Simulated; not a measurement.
Reactions of ClGeH$_{4}$N, SMILES `[NH2][GeH2][Cl]`.

Calculated with an electronic-structure code (gas phase, PBE0-D4/def2-TZVP geometries, no zero-point term in ΔE). CBS: MP2 limit from def2 TZ/QZ plus the TZ coupled-cluster correction, frozen cores. This one scheme is used for every species, atoms too. Functionals use def2-TZVPP. No spin–orbit coupling; open shells (•) take unrestricted orbitals. Spin–orbit coupling would lower the free atoms: a little for Cl, F; clearly for Ge. Bonds to Ge are less sure, by a few kJ/mol each and by 10 to 20 or more in all where they break to atoms, as the def2 sets lack core-valence functions. Scalar relativity is left out up to krypton. One conformer a species, not always the lowest.

```tsv
reaction	CCSD(T)/CBS(def2) (kcal/mol)
`[NH2][GeH2][Cl]` + `[SiH3]`• → `[NH2][GeH][Cl]`• + SiH₄	-7.2
`[NH2][GeH2][Cl]` + H₂S → `[SH][GeH2][Cl]` + NH₃	?
`[NH2][GeH2][Cl]` → Cl• + Ge• + 4 H• + N•	496.6
`[NH2][GeH2][Cl]` → HCl + `[NH2][GeH]`	40.1
`[NH2][GeH2][Cl]` + `OC(F)(F)F` → `FC(F)(F)[O][GeH2][Cl]` + NH₃	?
`[NH2][GeH2][Cl]` → H₂ + `[NH2][Ge][Cl]`	?
`[NH2][GeH2][Cl]` + `N[SiH2]S` → `N[SiH2][S][GeH2][NH2]` + HCl	4.2
`[NH2][GeH2][Cl]` + H–F → `[F][GeH2][Cl]` + NH₃	-9.5
`[NH2][GeH2][Cl]` + `F[SiH](Cl)[NH][GeH3]` → `F[SiH](Cl)[NH][GeH2][Cl]` + `[NH2][GeH3]`	2.1
`[NH2][GeH2][Cl]` + F• → `[NH][GeH2][Cl]`• + H–F	-24.0
```

Q: Fill in the missing values. (Estimate.)

A: the program gave: `[NH2][GeH2][Cl]` + H₂S → `[SH][GeH2][Cl]` + NH₃: -7.8 kcal/mol; `[NH2][GeH2][Cl]` + `OC(F)(F)F` → `FC(F)(F)[O][GeH2][Cl]` + NH₃: -4.6 kcal/mol; `[NH2][GeH2][Cl]` → H₂ + `[NH2][Ge][Cl]`: +12.3 kcal/mol.

Largest T1 diagnostic: 0.015, for `[NH2][GeH]`.

Wall-clock times of runs on species here (2 to 13 atoms): PBE0-D4/def2-TZVPP single point (21 runs), 0.05 to 13 s each on 2 to 4 threads, plus one NVIDIA H100 GPU for 3 of the runs; PBE0-D4/def2-TZVP vibrational analysis (17 runs), 0.15 s to 2.9 min each on 2 to 4 threads. They ran on various AMD EPYC and Arm Neoverse processors (where recorded). Some hosts and some GPUs were shared, and the program was a development build.
